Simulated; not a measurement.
Reactions of `O[SiH](F)[TeH]`.

Program: an electronic-structure code. Geometries: PBE0-D4/def2-TZVP. ΔE: electronic, gas phase. CCSD(T)/CBS adds triple-zeta CCSD(T) − MP2 to the extrapolated MP2 energy (def2 sets, frozen cores). This one scheme is used for every species. DFT in def2-TZVPP. Elements past krypton have def2 core potentials. For Ge, Te outer-core shells are correlated without core-valence functions, which leaves a few kJ/mol of doubt a bond. Scalar relativity is left out up to krypton. Each species was taken in one conformer, which may not be the lowest.

```tsv
reaction	B2PLYP (kcal/mol)	PBE-D4 (kcal/mol)	CCSD(T)/CBS(def2) (kcal/mol)
`O[SiH](F)[TeH]` + `CC(F)[TeH]` → `C[Si](O)(F)[TeH]` + `FC[TeH]`	-11.0	-11.6	-11.0
`O[SiH](F)[TeH]` + `F[SiH2]OP` → `O[SiH](F)O[SiH2]F` + `P[TeH]`	-30.5	-27.9	-30.8
`O[SiH](F)[TeH]` + `[NH2][GeH2][OH]` → `[OH][GeH2][NH][SiH](O)F` + H₂Te	-10.9	-7.9	-10.7
`O[SiH](F)[TeH]` + `C#CS` → `O[SiH2]F` + `SC#C[TeH]`	16.4	17.9	17.9
`O[SiH](F)[TeH]` + `BO` → `BO[SiH](O)F` + H₂Te	-13.2	-7.4	-12.1
`O[SiH](F)[TeH]` + `OC(F)[O][GeH3]` → `OC(F)[TeH]` + `O[SiH](F)[O][GeH3]`	-13.0	-9.6	-13.0
`O[SiH](F)[TeH]` + `CC(O)[SiH3]` → `CC([SiH3])[TeH]` + `O[SiH](O)F`	-30.7	-26.2	-32.7
`O[SiH](F)[TeH]` + `[BH2][AlH2]` → `B[TeH]` + `O[SiH](F)[AlH2]`	-9.6	-10.6	-9.0
```

Largest T1 diagnostic: 0.015, for `B[TeH]`.

Wall-clock times of runs on species here: PBE0-D4/def2-TZVP vibrational analysis (20 runs), 1.5 s to 2.2 min each. They ran on 2 to 4 threads of various AMD EPYC, Arm Neoverse and Intel Xeon processors (where recorded). Some shared hosts; development build.
